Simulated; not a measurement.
The numbers below are computed, except where a source is named.
The einsteinium ion Es+, 98 electrons, occupied as [Rn] 5f12 (not the ground configuration).

Code: a radial shooting solver on a logarithmic mesh with Libxc functionals. Model: Dirac Kohn-Sham, PBE, spin-unpolarised, spherical densities, finite nucleus; open shells fill j = l - 1/2 first; Fermi nuclear charge, rms radius 5.85 fm (estimated from 0.836 A^(1/3) + 0.57 fm).

Energy parts (eV):
part                       energy
total                  -924354.26
kinetic                1181292.61
electron-nucleus      -2431862.34
Hartree                 341186.76
exchange-correlation    -14971.29

Orbitals (lengths in bohr, moments of r in powers of bohr; r(90%) holds 90 % of the orbital's charge):
1s1/2: occ. 2; eigenvalue (eV) -138588.1; r(90%) 0.0228; <r> 0.01220
2s1/2: occ. 2; eigenvalue (eV) -26633.19; r(90%) 0.0801; <r> 0.05032
2p1/2: occ. 2; eigenvalue (eV) -25786.37; r(90%) 0.0689; <r> 0.04025
2p3/2: occ. 4; eigenvalue (eV) -20237.34; r(90%) 0.0838; <r> 0.05148
3s1/2: occ. 2; eigenvalue (eV) -6876.512; r(90%) 0.195; <r> 0.1315
3p1/2: occ. 2; eigenvalue (eV) -6480.667; r(90%) 0.187; <r> 0.1229
3p3/2: occ. 4; eigenvalue (eV) -5177.705; r(90%) 0.214; <r> 0.1430
3d3/2: occ. 4; eigenvalue (eV) -4552.421; r(90%) 0.191; <r> 0.1227
3d5/2: occ. 6; eigenvalue (eV) -4300.094; r(90%) 0.198; <r> 0.1285
4s1/2: occ. 2; eigenvalue (eV) -1823.769; r(90%) 0.407; <r> 0.2839
4p1/2: occ. 2; eigenvalue (eV) -1639.471; r(90%) 0.407; <r> 0.2809
4p3/2: occ. 4; eigenvalue (eV) -1287.418; r(90%) 0.461; <r> 0.3193
4d3/2: occ. 4; eigenvalue (eV) -995.5545; r(90%) 0.463; <r> 0.3132
4d5/2: occ. 6; eigenvalue (eV) -932.6908; r(90%) 0.478; <r> 0.3243
4f5/2: occ. 6; eigenvalue (eV) -548.1122; r(90%) 0.473; <r> 0.3076
4f7/2: occ. 8; eigenvalue (eV) -530.7667; r(90%) 0.480; <r> 0.3129
5s1/2: occ. 2; eigenvalue (eV) -416.7965; r(90%) 0.816; <r> 0.5789
5p1/2: occ. 2; eigenvalue (eV) -341.0344; r(90%) 0.848; <r> 0.5966
5p3/2: occ. 4; eigenvalue (eV) -250.8363; r(90%) 0.963; <r> 0.6779
5d3/2: occ. 4; eigenvalue (eV) -139.7962; r(90%) 1.08; <r> 0.7438
5d5/2: occ. 6; eigenvalue (eV) -126.4510; r(90%) 1.12; <r> 0.7720
5f5/2: occ. 6; eigenvalue (eV) -7.1694; r(90%) 1.98; <r> 1.195
5f7/2: occ. 6; eigenvalue (eV) -5.4951; r(90%) 2.14; <r> 1.270
6s1/2: occ. 2; eigenvalue (eV) -59.6590; r(90%) 1.85; <r> 1.292
6p1/2: occ. 2; eigenvalue (eV) -37.6616; r(90%) 2.11; <r> 1.452
6p3/2: occ. 4; eigenvalue (eV) -24.5615; r(90%) 2.58; <r> 1.755

The highest occupied level is 5f7/2 at -5.495 eV. Summed over all electrons, <r^2> = 60.63 bohr^2, which gives a Langevin (diamagnetic) susceptibility term of -48 x 10^-6 cm^3/mol. The density falls to 0.001 e/bohr^3 at r = 3.87 bohr. The electron density at the nucleus is 1.12e+07 e/bohr^3.

Cost: the calculation behind this took 0.23 s of wall time on one thread (processor not recorded).
